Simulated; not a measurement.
Al III, 11 electrons, occupied as [Ne] 3s1. All-electron calculation, non-relativistic Kohn-Sham, r2SCAN, spin-polarised, spherical densities, point nucleus; open shells are filled with parallel spins first; meta-GGA in the generalised Kohn-Sham scheme. Program: a radial shooting solver on a logarithmic mesh with Libxc functionals.

Local quantities along the radius. ELF = 1/(1 + alpha^2) is the electron localisation function; alpha = (tau - tau_W)/tau_unif compares the Pauli kinetic energy density with that of the uniform gas (summed over spins).

r (bohr)	ELF	alpha
0.00386	1.000	0.007692
0.004907	1.000	0.007979
0.006289	1.000	0.008373
0.007994	1.000	0.008888
0.01024	1.000	0.009618
0.01302	1.000	0.01061
0.01669	1.000	0.01207
0.02122	1.000	0.01418
0.02719	1.000	0.01754
0.03456	0.999	0.02283
0.04394	0.999	0.03197
0.0563	0.998	0.04987
0.07157	0.993	0.08607
0.09172	0.971	0.1740
0.1166	0.866	0.3930
0.1494	0.517	0.9670
0.1899	0.225	1.855
0.2434	0.230	1.827
0.3094	0.496	1.009
0.3934	0.760	0.5618
0.5041	0.857	0.4088
0.6408	0.864	0.3972
0.8212	0.782	0.5284
1.044	0.449	1.107
1.338	0.110	2.850
1.701	0.319	1.460
2.179	0.940	0.2535
2.77	0.998	0.04340
3.522	1.000	0.008352
4.513	1.000	0.001738
5.737	1.000	0.0004379

On this mesh the ELF has minima near r = 0.21, 1.3 bohr, which separate the shells, and maxima near 0.57 (0.87).

Time and hardware: the run behind this took 0.14 s on one thread (processor not recorded).
